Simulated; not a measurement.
All-electron atom: Rh2+ in [Kr] 4d7 (the NIST ground configuration). All-electron calculation, scalar-relativistic Kohn-Sham, r2SCAN, spin-polarised, spherical densities, finite nucleus; open shells are filled with parallel spins first (spin-orbit coupling, left out, can overturn this in heavy ions); meta-GGA in the generalised Kohn-Sham scheme; Fermi nuclear charge, rms radius 4.4945 fm. Program: a radial shooting solver on a logarithmic mesh with Libxc functionals.

Unscreened Slater integrals over Kohn-Sham orbitals (eV). They are taken over the spin-up orbitals. Empty in this configuration: 5s.

integral     value
F0(4d,4d)   17.315
F2(4d,4d)   8.6576
F4(4d,4d)   5.6554
F0(4d,4p)   19.491
F2(4d,4p)   9.5881
G1(4d,4p)   12.015
G3(4d,4p)   7.3359
F0(4d,4s)   20.117
G2(4d,4s)   8.7593
F0(4d,5s)   11.204
G2(4d,5s)   2.0371
F0(4p,4p)   22.705
F2(4p,4p)   11.948
F0(4p,4s)   23.714
G1(4p,4s)   16.122
F0(4p,5s)   11.661
G1(4p,5s)  0.84583
F0(4s,4s)   24.888
F0(4s,5s)   11.781
G0(4s,5s)  0.55665
F0(5s,5s)   9.3218

Derived for the open shells (J is the average intra-shell exchange parameter used in DFT+U). 4d: Racah B = F2/49 - 5 F4/441 = 0.1126 eV, C = 35 F4/441 = 0.4488 eV, C/B = 3.99, F4/F2 = 0.653, J = (F2 + F4)/14 = 1.022 eV.

Run time: the calculation behind this took 0.21 s on one thread (processor not recorded).
